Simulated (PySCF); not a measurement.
Ga(F)2(OH)(OH2) (F2GaH3O2), SMILES O.[F][Ga]([OH])[F] (of its parts, which are bonded in the computed structure), neutral, multiplicity 1. Atoms are numbered in the order given.

```xyz
8

Ga     0.1689    -0.0648    -0.1258
F      0.9719     1.4431     0.2956
F      0.9911    -1.5388     0.3324
O     -1.0112    -0.0706    -1.4680
H     -0.9314    -0.8127    -2.0744
O     -1.3297     0.3277     1.2294
H     -2.1031     0.4157     0.6486
H     -1.1402     1.2108     1.5821
```
Charge 0, spin multiplicity 1.

Coordinates come from a PBE0-D3(BJ)/def2-SVP optimisation. The structure was generated by enumeration; whether it is a known compound was not checked. One conformer was computed; it need not be the lowest.

Computed with PBE0-D3(BJ)/def2-SVP (PySCF).

Frequencies are harmonic and unscaled.

```
mode  ν (cm⁻¹)  IR (km/mol)  Raman (Å⁴/amu)  depolarisation  moving atoms (share of kinetic energy)
----  --------  -----------  --------------  --------------  --------------------------------------
1           73          4.0             0.1            0.73                  O 56 %, H 19 %, F 18 %
2          118         17.3             0.3            0.75                  F 42 %, O 41 %, H 11 %
3          168         26.2             1.3            0.75         F 39 %, O 27 %, H 21 %, Ga 13 %
4          182         25.8             0.7            0.72                 F 60 %, O 17 %, Ga 16 %
5          218        107.9             0.1            0.59          H 46 %, O 23 %, F 22 %, Ga 8 %
6          221         22.0             0.7            0.70         H 39 %, F 26 %, Ga 22 %, O 12 %
7          313         99.7             1.2            0.70                                  H 87 %
8          370         28.1             0.4            0.08                 O 68 %, Ga 19 %, H 12 %
9          586        320.1             0.4            0.60                          H 75 %, O 19 %
10         651          9.4             8.0            0.05                   F 68 %, O 23 %, H 8 %
11         678         16.8             4.8            0.40                          H 66 %, O 31 %
12         731        103.5             1.3            0.64                 F 56 %, Ga 26 %, H 11 %
13         739        132.7             1.1            0.62                 O 35 %, F 31 %, Ga 28 %
14         814         85.0             1.4            0.75                                  H 89 %
15        1597         93.7             3.5            0.74                                  H 93 %
16        3773         80.9            52.8            0.07                                  H 96 %
17        3872        194.6            21.4            0.69                                  H 93 %
18        3931         76.1            93.2            0.25                                  H 94 %
```
